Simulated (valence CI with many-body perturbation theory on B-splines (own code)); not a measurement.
The numbers below are computed, except where a source is named.
## Ds⁷⁸⁺: what the settings do

Method: relativistic CI+MBPT: four valence electrons over a frozen Dirac-Fock core [Ar] 3d10, a basis of 6 s, 6 p, 5 d, 3 f, 1 g functions for each j, with the one-electron correlation potential Σ1 (screened to all orders), the two-electron term Σ2, the three-electron term Σ3, Breit, model QED; selected single and double excitations, second order for the rest, scaled by the run's own slope (own B-spline code, finite nucleus).

No measured spectrum was set against this ion. As an estimate, large intervals hold to a few tenths of a per cent, small ones and those within an open d or f shell to about a per cent.

The reference run has the lowest level (4s^2 4p1/2^2) J=0 and an ionisation energy of 7237.22 eV. Its largest variational space holds 9998 state functions.

Levels are named by their leading jj configuration (3d3/2^4 stands for four electrons in 3d with j = 3/2), which in mixed levels can hold well under half, so a name can repeat and another be missing.

Changed runs:
A. highest l in the core sums 6 → 5
B. core polarisation of operators on → off
C. Davidson tolerance 2e-05 → 0.001
D. scale of Σ1 1 → 2 (bad on purpose)

Excitation energies of the reference run in cm⁻¹, and shifts in cm⁻¹:

```csv
Level,Reference,A,B,C,D
(4s^2 4p1/2 4p3/2) J=1,6855420,+58,0,0,+6917
(4s^2 4p1/2 4p3/2) J=2,6910180,+57,0,0,+6910
(4s 4p1/2^2 4p3/2) J=2,8506140,+99,0,0,+4471
(4s 4p1/2^2 4p3/2) J=1,8698710,+90,0,0,+4405
(4s^2 4p1/2 4d3/2) J=2,9168650,-75,0,0,+2989
(4s^2 4p1/2 4d3/2) J=1,9447930,-67,0,0,+3123
(4s^2 4p1/2 4d5/2) J=2,10570200,-62,0,0,+5370
(4s^2 4p1/2 4d5/2) J=3,10590100,-64,0,0,+5376
(4s 4p1/2^2 4d3/2) J=1,10837600,-33,0,0,+553
(4s 4p1/2^2 4d3/2) J=2,10898000,-34,0,0,+570
(4s 4p1/2^2 4d5/2) J=3,12202600,-25,0,0,+2970
(4s 4p1/2^2 4d5/2) J=2,12317000,-23,0,0,+2944
Ionisation energy (eV),7237.22,+0.018,0,0,+2.67
```

No effect on these energies: B, C.

Run times: 5 timed runs behind this took 23 to 25 s of wall time each (median 24 s), on one thread of Arm Neoverse V2. The hosts were shared with other jobs.
